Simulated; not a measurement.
C2H7NSi, closed shell: a pair in one relaxed arrangement.

Input (in.yaml):

```yaml
crystal:
  periodic: [false, false, false]
  atoms:
    - {symbol: C, position_ang: [-0.667579, 0.110748, -2.860940]}
    - {symbol: C, position_ang: [-0.335742, 0.057776, -1.451791]}
    - {symbol: N, position_ang: [-0.073184, 0.015999, -0.334536]}
    - {symbol: H, position_ang: [-1.748342, 0.187942, -2.988033]}
    - {symbol: H, position_ang: [-0.194795, 0.977882, -3.324314]}
    - {symbol: H, position_ang: [-0.316801, -0.792502, -3.362190]}
    - {symbol: Si, position_ang: [0.663247, -0.110871, 2.846817]}
    - {symbol: H, position_ang: [-0.781458, 0.195503, 2.713670]}
    - {symbol: H, position_ang: [0.998614, -0.169130, 4.297752]}
    - {symbol: H, position_ang: [1.481815, 0.955469, 2.221047]}
    - {symbol: H, position_ang: [0.974228, -1.428817, 2.242620]}
basis:
  gaussian: {orbitals: def2-SVP}
hamiltonian: {xc: pbe, dispersion: d4}
```

Command:

```bash
dft run in.yaml --threads 4 --pin off --events-out ev --progress --plain --max-ram 9574MiB
```

The run's output:

```
Functional definition: PBE
  name "PBE"
  cite "Perdew, Burke & Ernzerhof, Phys. Rev. Lett. 77, 3865 (1996) doi:10.1103/PhysRevLett.77.3865"
  parent pbe
  parameter kappa = 0.804
  parameter beta = 0.06672455060314922
  exchange = pbe_x(kappa = kappa, mu = beta*pi^2/3)
  correlation = pbe_c(beta = beta)
1090 factors; their error is unknown
mean field evaluation 1: about -11533.6965 eV, gradient 5.2e1 eV
mean field evaluation 2: about -11524.6445 eV, gradient 7.9e1 eV
mean field evaluation 4: about -11540.4286 eV, gradient 4.0e0 eV
mean field evaluation 8: about -11540.4688 eV, gradient 3.3e-1 eV
mean field evaluation 16: about -11540.4078 eV, gradient 6.2e-5 eV
mean field -11540.40775587 eV, -424.1021626589 hartree, gradient 6.2e-5 eV, S^2 0.000000; 0 other end points of the search recorded, 0 dependent functions left out
reference -11540.40779765 eV, -424.1021641944 hartree; 20, 20 occupied and 75, 75 virtual orbitals, 1090 factors
Total energy: -11540.55008984 eV, -424.1073933356 hartree
```

The run took about 0.25 s on 4 CPU threads of an AMD EPYC 9R45 (shared host).
